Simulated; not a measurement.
The numbers below are computed, except where a source is named.
Task: Species: the radium ion Ra3+. Configuration: [Xe] 4f14 5d10 6p5 7p2 (not the ground configuration). Code: a radial shooting solver on a logarithmic mesh with Libxc functionals. Model: Dirac Kohn-Sham, PBE, spin-unpolarised, spherical densities, finite nucleus; open shells fill j = l - 1/2 first; Fermi nuclear charge, rms radius 5.7211 fm.

Spin-orbit splittings of the eigenvalues, e(l+1/2) - e(l-1/2), with zeta = 2 splitting/(2l+1) and mean radii in bohr:

shell  occ.  splitting (eV)  zeta (eV)  <r> j=l-1/2  <r> j=l+1/2
2p        6            3075       2050      0.04921      0.05890
3p        6           699.9      466.6       0.1480       0.1655
3d       10           145.2      58.07       0.1431       0.1484
4p        6           178.2      118.8       0.3429       0.3785
4d       10           33.11      13.25       0.3778       0.3888
4f       14           8.236      2.353       0.3849       0.3905
5p        6           39.24      26.16       0.7669       0.8469
5d       10               ?          ?       0.9693       0.9983
6p        5           7.187      4.791        1.768        1.950
6d        0          0.8002     0.3201        2.545        2.614
7p        2           1.705      1.136        3.765        4.051

Estimate the 5d splitting.

Result: 5.661 eV (zeta = 2.265 eV).

Timing: the run behind this needed 0.25 s (wall time) on one thread (processor not recorded).
